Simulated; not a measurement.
Values are calculated unless marked as measured or tabulated.
Species: He II. Configuration: 1s1. Code: a radial shooting solver on a logarithmic mesh with Libxc functionals. Model: Dirac Kohn-Sham, OLYP, spin-unpolarised, spherical densities, finite nucleus; Gaussian nuclear charge, rms radius 1.6755 fm.

X-ray form factor f0, the Fourier transform of the density (f0(0) = 1):

| sin(theta)/lambda (1/angstrom) | f0 (electrons) |
|---|---|
| 0.05 | 0.985 |
| 0.1 | 0.941 |
| 0.15 | 0.875 |
| 0.2 | 0.795 |
| 0.25 | 0.707 |
| 0.3 | 0.619 |
| 0.4 | 0.460 |
| 0.5 | 0.333 |
| 0.6 | 0.239 |
| 0.8 | 0.125 |
| 1 | 0.068 |
| 1.25 | 0.034 |
| 1.5 | 0.019 |
| 2 | 0.007 |

The calculation behind this needed 0.02 s on one thread (processor not recorded).
